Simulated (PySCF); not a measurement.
A side-by-side comparison of computed properties.

First species: C₇H₁₃FOSi.
Geometry (GFN2-xTB, Å), atoms numbered from 1 in this order:
```
atom  x, y, z in Å
F1     4.2124    0.9464    0.1701
C2     4.1499    0.0822   -0.8664
C3     3.0752   -0.6510   -1.1126
O4     1.9326   -0.6693   -0.4277
Si5    1.4634    0.1536    0.9172
C6    -0.2807   -0.5409    1.1845
C7    -1.2124   -0.3467   -0.0001
C8    -2.6856   -0.7560    0.1994
C9    -3.1256    0.5926   -0.3880
C10   -1.6747    1.0900   -0.3017
H11    5.0542    0.0625   -1.4495
H12    3.0867   -1.3268   -1.9590
H13    2.3437   -0.1704    2.0398
H14    1.4581    1.5916    0.6536
H15   -0.7124   -0.0602    2.0630
H16   -0.2264   -1.6078    1.4113
H17   -0.7812   -0.8239   -0.8820
H18   -3.0152   -1.6431   -0.3382
H19   -2.9474   -0.8647    1.2506
H20   -3.4848    0.5098   -1.4118
H21   -3.8558    1.1514    0.1943
H22   -1.5094    1.7616    0.5389
H23   -1.2693    1.5460   -1.2028
```

Second species: C₃H₆Cl₂F₂Si₂.
SMILES: `[SiH](F)([Si@@H]1C[C@H]1C(Cl)Cl)F`

Levels: PBE0/pcSseg-1 for dipole moment, HOMO energy, LUMO energy and HOMO–LUMO gap; GFN2-xTB for rotational constant A and rotational constant C. Geometries: GFN2-xTB. All species are isolated and taken at one optimised geometry, non-relativistic unless stated. Electronic properties by PySCF.

The conformers computed, where there is a choice (atom-mapped SMILES and torsion angles):
- `[F:1]/[CH:2]=[CH:3]\[O:4][SiH2:5][CH2:6][CH:7]1[CH2:8][CH2:9][CH2:10]1`: C2–C3–O4–Si5 -1°, C3–O4–Si5–C6 -179°, O4–Si5–C6–C7 -58°, Si5–C6–C7–C8 -174°
- `[F:1][SiH:2]([F:3])[Si@@H:4]1[CH2:5][C@H:6]1[CH:7]([Cl:8])[Cl:9]`: F1–Si2–Si4–C5 -168°, C5–C6–C7–Cl8 159°

Task: Which has the higher LUMO energy?

Result: The first: 0.78 eV against -1.47 eV, a difference of 2.25 eV.

Task: Which has the higher HOMO–LUMO gap?

Result: The first: 7.58 eV against 6.32 eV, a difference of 1.26 eV.

Task: Which has the higher HOMO energy?

Result: The first: -6.80 eV against -7.79 eV, a difference of 0.99 eV.

Task: Which has the higher rotational constant C?

Result: The first: 0.450 GHz against 0.306 GHz, a difference of 0.144 GHz.

Task: Which has the higher rotational constant A?

Result: The first: 2.984 GHz against 1.756 GHz, a difference of 1.228 GHz.

On the first: The dipole matches unit charges of opposite sign 0.21 Å apart (1 e·Å = 4.8032 D).

On the second: A dipole of 1.05 D is allowed in C1, and pure rotational transitions are dipole-allowed. In atomic units the dipole is 0.41 e·bohr (1 au = 2.5417 D).

Time and hardware: two timed runs behind this (PBE0/pcSseg-1 NMR shielding; inputs of 15 to 23 atoms) needed 94 s of wall time each, on one thread of Arm Neoverse N1 or Intel Xeon at 2.7 GHz. The hosts were shared with other jobs.
